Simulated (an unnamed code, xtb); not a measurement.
Two isomers of C4H2F3NS

Structure X is `FC(F)(F)c1cncs1`, a singlet and structure Y is `FC(F)(F)c1cscn1`, a singlet. Both are isolated molecules in the gas phase, relaxed with PBE-D3(BJ)/def2-SVP.

**Question.** Estimate E(Y) − E(X) at the level CCSD(T)/def2-SVP + ΔMP2/def2-TZVPP.

**Answer.** Calculated at CCSD(T)/def2-SVP + ΔMP2/def2-TZVPP: E(Y) − E(X) = −1.82 kcal/mol, so structure Y lies lower.

Level by level:

| level | geometry | E(Y) − E(X) (kcal/mol) | departure from the last row (kcal/mol) | job, with rough time for the two |
| --- | --- | --- | --- | --- |
| GFN2-xTB | GFN2-xTB | −0.77 | +1.04 | optimisation |
| HF/STO-3G | GFN2-xTB | −1.99 | −0.18 | single point, 0.57 s |
| r2SCAN-D4/def2-SVP | GFN2-xTB | −1.82 | 0.00 | single point, 4.6 s |
| PBE-D3(BJ)/def2-SVP | PBE-D3(BJ)/def2-SVP | −1.56 | +0.26 | optimisation, 21 s |
| HF/def2-SVP | PBE-D3(BJ)/def2-SVP | −2.18 | −0.36 | part of the CCSD(T) run |
| MP2/def2-SVP | PBE-D3(BJ)/def2-SVP | −2.32 | −0.50 | part of the CCSD(T) run |
| CCSD(T)/def2-SVP | PBE-D3(BJ)/def2-SVP | −1.94 | −0.13 | single point |
| CCSD(T)/def2-SVP + ΔMP2/def2-TZVPP | PBE-D3(BJ)/def2-SVP | −1.82 |  | single point, 1.9 min |

As drawn, both hold the same kinds of bond in the same numbers.

The levels shown agree on the order. The largest departure from CCSD(T)/def2-SVP + ΔMP2/def2-TZVPP is that of GFN2-xTB, 1.04 kcal/mol. The last row adds to CCSD(T) the change of the MP2 difference between the two basis sets, here +0.13 kcal/mol.

With thermal terms from frequencies at re-optimised GFN2-xTB minima (ideal gas, soft modes damped towards free rotors, one conformer each, 298.15 K, 1 atm): the zero-point term adds −0.03 kcal/mol; ΔH is −1.85 and ΔG −1.86 kcal/mol.

The correlated steps freeze 13 core orbitals. Programs: unnamed code, xtb 6.7.1; the last row on 4 threads of Arm Neoverse V1 on a shared host.

Wall time of the runs with 11 atoms in the input: unnamed code (10 runs), 0.28 to 46 s each. They ran on 4 threads of Arm Neoverse V1. The times give a sense of scale. The machines were shared, and the unnamed code was a development build.
